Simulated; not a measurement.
CH6BFOSi can be A, `FCOB[SiH3]`, or B, `B[SiH](F)OC`.

Program: an electronic-structure code. Geometries: PBE0-D4/def2-TZVP. ΔE: electronic, gas phase. CCSD(T)/CBS is the MP2 limit (def2-TZVPP, def2-QZVPP) plus CCSD(T) − MP2 in def2-TZVPP, frozen cores. DFT in def2-TZVPP. B3LYP here is the variant with VWN-RPA as its local correlation; programs differ in this. Each species was taken in one conformer, which may not be the lowest.

(1) Which is lower in electronic energy at CCSD(T)/CBS, and by how much? (An estimate is asked.)

(2) Give E(B) − E(A) in kcal/mol with LDA (SPW92), CCSD(T)/def2-SVP, BLYP-D4, PBE-D4, B3LYP-D4, ωB97M-V, CCSD/def2-TZVPP. (Estimate.)

(3) Does the order hold for the free energy at 298.15 K (harmonic terms from PBE0-D4)? (An estimate is asked.)

Largest T1 diagnostic: 0.014.

## Answers

(1) The calculation gave: B, by 35.2 kcal/mol.

(2) The program gave: LDA (SPW92) -23.7, CCSD(T)/def2-SVP -20.7, BLYP-D4 -30.7, PBE-D4 -27.1, B3LYP-D4 -32.6, ωB97M-V -32.6, CCSD/def2-TZVPP -34.5. None reverses the order clearly.

(3) The calculation gave: Yes: G(B) − G(A) = -34.9 kcal/mol, for one conformer each. Modes under 60 cm⁻¹, often nearly free rotors, make the harmonic entropy too high.

In def2-TZVPP, CCSD(T) changes the Hartree–Fock value by +5.1 kcal/mol (the triples alone add +1.3 kcal/mol) and MP2 changes it by +2.1 kcal/mol. At CCSD(T), def2-SVP lies +14.5 kcal/mol from the extrapolated value and def2-TZVPP +2.0 kcal/mol.

Wall times of runs on species here (11 atoms): BLYP-D4/def2-TZVPP single point (2 runs), 1.7 to 1.9 s each; B3LYP-D4/def2-TZVPP single point (2 runs), 2.9 to 3.6 s each; MP2/def2-QZVPP single point (2 runs), 15 to 24 s each; PBE0-D4/def2-TZVP vibrational analysis (2 runs), 2 to 2.7 min each. They ran on 4 threads of virtual AMD Turin (where recorded). Some hosts were shared with other jobs. The program was a development build.
